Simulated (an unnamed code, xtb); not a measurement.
## Ranking isomers of C3H5ClN2Si

8 gas-phase structures of C3H5ClN2Si, from a drawn sample of its isomers (lower ones may exist). Each was relaxed with GFN2-xTB:

A. `[SiH3]c1nc(Cl)c[nH]1`, a singlet
B. `[SiH3]c1ncc(Cl)[nH]1`, a singlet
C. `[SiH3]n1cnc(Cl)c1`, a singlet
D. `[SiH3]n1ccnc1Cl`, a singlet
E. `[SiH3]n1cncc1Cl`, a singlet
F. `[SiH3]c1nc[nH]c1Cl`, a singlet
G. `[SiH3]c1c[nH]c(Cl)n1`, a singlet
H. `[SiH3]c1[nH]cnc1Cl`, a singlet

Q: Make a reasoned guess at their ranking by r2SCAN-D4/def2-SVP//GFN2-xTB single-point energy.

A: Calculated order at r2SCAN-D4/def2-SVP//GFN2-xTB: D (0.0), C (0.7), E (1.2), H (5.0), A (7.6), G (7.7), B (9.5), F (9.5) kcal/mol. Less than 1 kcal/mol parts D and C; C and E; A and G; B and F, so the order within those pairs means little.

Energies above the lowest of each column, in kcal/mol; the last columns are at r2SCAN-D4/def2-SVP geometries and were run for some of them only (a dash: not run or not comparable):

| structure | GFN2-xTB | HF/STO-3G | r2SCAN-D4/def2-SVP//GFN2-xTB | r2SCAN-D4/def2-SVP | CCSD(T)/def2-SVP + ΔMP2/def2-TZVPP |
| --- | --- | --- | --- | --- | --- |
| D | 0.0 | 1.8 | 0.0 | 0.0 | 0.0 |
| C | 2.0 | 0.0 | 0.7 | 1.2 | 0.4 |
| E | 0.9 | 1.4 | 1.2 | 1.5 | 1.0 |
| H | 21.6 | 13.3 | 5.0 | 6.0 | 9.0 |
| A | 23.3 | 13.7 | 7.6 | 8.9 | 11.3 |
| G | 24.1 | 16.1 | 7.7 | – | – |
| B | 23.7 | 15.3 | 9.5 | – | – |
| F | 24.1 | 16.2 | 9.5 | – | – |

CCSD(T)/def2-SVP + ΔMP2/def2-TZVPP has C and D within 1 kcal/mol of each other at the bottom, and every level picks one of them. Some further structures that were screened fall inside this span and aren't listed. Frequencies (GFN2-xTB) were run for A, C, D, E, H alone. ΔMP2 is the change of the MP2 energy from the smaller to the larger basis.

Over these structures GFN2-xTB departs from r2SCAN-D4/def2-SVP//GFN2-xTB by 7.1 kcal/mol on average once a common shift is removed. The r2SCAN-D4/def2-SVP//GFN2-xTB energy: about 7.7 s on a shared host (unnamed code, xtb 6.7.1).

Hardware used for the timed run behind this: 2 threads of AMD EPYC (Zen 3). The machine was shared with other jobs.
